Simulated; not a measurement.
Reactions of C3H6Si (`[SiH3]C1=CC1`).

Computed with an electronic-structure code on PBE0-D4/def2-TZVP structures; ΔE is electronic, products minus reactants. CBS: MP2 limit from def2 TZ/QZ plus the TZ coupled-cluster correction, frozen cores. This one scheme is used for every species. DFT in def2-TZVPP. def2 core potentials past Kr. For Hf, I outer-core shells are correlated without core-valence functions, which leaves a few kJ/mol of doubt a bond. One conformer a species, not always the lowest. Close contacts that the SMILES don't draw, and that count in the energies: F···B 1.84 Å in `B[SiH2][SiH2]CF`.

```json
{"reaction": "`[SiH3]C1=CC1` → `[SiH3]C1C=C1`", "CCSD(T)/CBS(def2) (kJ/mol)": "34"}
{"reaction": "`[SiH3]C1=CC1` + `NN[SiH3]` → `NN([SiH3])[SiH3]` + `C1=CC1`", "CCSD(T)/CBS(def2) (kJ/mol)": "-30"}
{"reaction": "`[SiH3]C1=CC1` + `SS[SiH]1CO1` → `S[SiH2]C1=CC1` + `S[SiH]1CO1`", "CCSD(T)/CBS(def2) (kJ/mol)": "-101"}
{"reaction": "`[SiH3]C1=CC1` → `C=C1C[SiH2]1`", "CCSD(T)/CBS(def2) (kJ/mol)": "-42"}
{"reaction": "`[SiH3]C1=CC1` → `C#CC[SiH3]`", "CCSD(T)/CBS(def2) (kJ/mol)": "?"}
{"reaction": "`[SiH3]C1=CC1` + HI → `IC1=CC1` + SiH₄", "CCSD(T)/CBS(def2) (kJ/mol)": "?"}
{"reaction": "`[SiH3]C1=CC1` → `CC#C[SiH3]`", "CCSD(T)/CBS(def2) (kJ/mol)": "-112"}
{"reaction": "`[SiH3]C1=CC1` + `B[SiH2][SiH2]CF` → `B[SiH2][SiH2][SiH3]` + `FCC1=CC1`", "CCSD(T)/CBS(def2) (kJ/mol)": "21"}
{"reaction": "`[SiH3]C1=CC1` + `[OH][Hf]([Cl])([Cl])[Cl]` → `[SiH3][O][Hf]([Cl])([Cl])[Cl]` + `C1=CC1`", "CCSD(T)/CBS(def2) (kJ/mol)": "?"}
{"reaction": "`[SiH3]C1=CC1` → `C=C=C[SiH3]`", "CCSD(T)/CBS(def2) (kJ/mol)": "-78"}
```

(1) Fill in the missing values. (An estimate is asked.)

Largest T1 diagnostic: 0.014, for `B[SiH2][SiH2][SiH3]`.

Answers

(1) Computed: `[SiH3]C1=CC1` → `C#CC[SiH3]`: -67.4 kJ/mol; `[SiH3]C1=CC1` + HI → `IC1=CC1` + SiH₄: +59.8 kJ/mol; `[SiH3]C1=CC1` + `[OH][Hf]([Cl])([Cl])[Cl]` → `[SiH3][O][Hf]([Cl])([Cl])[Cl]` + `C1=CC1`: -86.2 kJ/mol.

Wall-clock times of runs on species here (2 to 13 atoms): PBE0-D4/def2-TZVPP single point (20 runs), 0.3 to 6 s each on 2 to 4 threads, plus one NVIDIA H100 GPU for one of the runs; PBE0-D4/def2-TZVP vibrational analysis (18 runs), 3.6 s to 2.8 min each on 2 to 4 threads, plus one NVIDIA H100 GPU for one of the runs. They ran on various AMD EPYC, Arm Neoverse and Intel Xeon processors (where recorded). Some hosts and some GPUs were shared, so the times are rough. The program was a development build.
